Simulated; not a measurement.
All-electron atom: Np in [Rn] 5f4.5 6d0.5 7s2 (fractional occupations, a model configuration). Calculated with a radial shooting solver on a logarithmic mesh with Libxc functionals: scalar-relativistic Kohn-Sham, PW91, spin-unpolarised, spherical densities, point nucleus.

Unscreened Slater integrals over Kohn-Sham orbitals (eV).

\begin{tabular}{lr}
integral & value \\ \hline
F0(6d,6d) & 7.2626 \\
F2(6d,6d) & 3.6077 \\
F4(6d,6d) & 2.3231 \\
F0(6d,5f) & 9.3083 \\
F2(6d,5f) & 2.8930 \\
F4(6d,5f) & 1.5351 \\
G1(6d,5f) & 1.9923 \\
G3(6d,5f) & 1.3673 \\
G5(6d,5f) & 0.99646 \\
F0(6d,7s) & 6.4748 \\
G2(6d,7s) & 2.6851 \\
F0(6d,6p) & 9.0814 \\
F2(6d,6p) & 3.7863 \\
G1(6d,6p) & 3.8224 \\
G3(6d,6p) & 2.3669 \\
F0(5f,5f) & 17.239 \\
F2(5f,5f) & 8.2985 \\
F4(5f,5f) & 5.3308 \\
F6(5f,5f) & 3.8826 \\
F0(5f,7s) & 7.6026 \\
G3(5f,7s) & 0.54774 \\
F0(5f,6p) & 14.806 \\
F2(5f,6p) & 6.7795 \\
G2(5f,6p) & 4.9304 \\
G4(5f,6p) & 3.5446 \\
F0(7s,7s) & 6.0281 \\
F0(7s,6p) & 7.4666 \\
G1(7s,6p) & 0.69219 \\
F0(6p,6p) & 13.635 \\
F2(6p,6p) & 7.4309 \\
\end{tabular}

Derived for the open shells (J is the average intra-shell exchange parameter used in DFT+U). 5f: F4/F2 = 0.642, F6/F2 = 0.468, J = (286 F2 + 195 F4 + 250 F6)/6435 = 0.6812 eV. 6d: Racah B = F2/49 - 5 F4/441 = 0.04729 eV, C = 35 F4/441 = 0.1844 eV, C/B = 3.90, F4/F2 = 0.644, J = (F2 + F4)/14 = 0.4236 eV.

The run behind this needed 0.28 s on one thread (processor not recorded).
